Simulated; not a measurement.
`N=C(O)[SiH2][SeH]` + H₂S → `S[SiH2][SeH]` + `N=CO`  (ligand exchange at the Si–C bond)

Program: an electronic-structure code. Geometries: PBE0-D4/def2-TZVP. ΔE: electronic, gas phase. CCSD(T)/CBS adds triple-zeta CCSD(T) − MP2 to the extrapolated MP2 energy (def2 sets, frozen cores). This one scheme is used for every species. DFT in def2-TZVPP. B3LYP here is the variant with VWN-RPA as its local correlation; programs differ in this. For Se outer-core shells are correlated without core-valence functions, which leaves a few kJ/mol of doubt a bond. Scalar relativity is left out up to krypton. One conformer a species, not always the lowest.

```tsv
level	ΔE (kJ/mol)	difference from CCSD(T)/CBS
PBE-D4	-83.2	-0.3
r2SCAN-D4	-85.9	-3.0
B3LYP-D4	-80.7	2.2
ωB97X-V	-83.0	-0.1
B2PLYP	-83.2	-0.3
PBE	-85.2	-2.3
r2SCAN	-86.9	-4.0
PBE0	-89.0	-6.1
B3LYP	-83.3	-0.4
MP2/def2-TZVPP	-84.2	-1.3
SCS-MP2/def2-TZVPP	-82.0	0.9
CCSD/def2-TZVPP	-80.6	2.3
CCSD(T)/def2-TZVPP	-79.2	3.7
MP2/def2-QZVPP	-86.3	-3.4
SCS-MP2/def2-QZVPP	-84.1	-1.2
HF/CBS(def2)	-89.6	-6.7
CCSD(T)/CBS	-82.9	0
```

Largest T1 diagnostic among the species: 0.014.

In def2-TZVPP, CCSD(T) changes the Hartree–Fock value by +10.5 kJ/mol (the triples alone add +1.4 kJ/mol) and MP2 changes it by +5.6 kJ/mol. From PBE to PBE0 (25 % exact exchange), in def2-TZVPP and without D4, ΔE moves by −3.8 kJ/mol.

CCSD(T)/CBS has its own doubt, a few kJ/mol and more with outer-core shells, so smaller differences from it don't rank the levels.

Wall times of runs on species here (3 to 10 atoms): PBE-D4/def2-TZVPP single point (4 runs), 0.2 to 3.3 s each on 2 to 4 threads; CCSD(T)/def2-QZVPP single point (2 runs), 8 s to 9.2 min each on 2 threads. They ran on Arm Neoverse V1 or Arm Neoverse V2 (where recorded). Some hosts were shared with other jobs. The program was a development build.
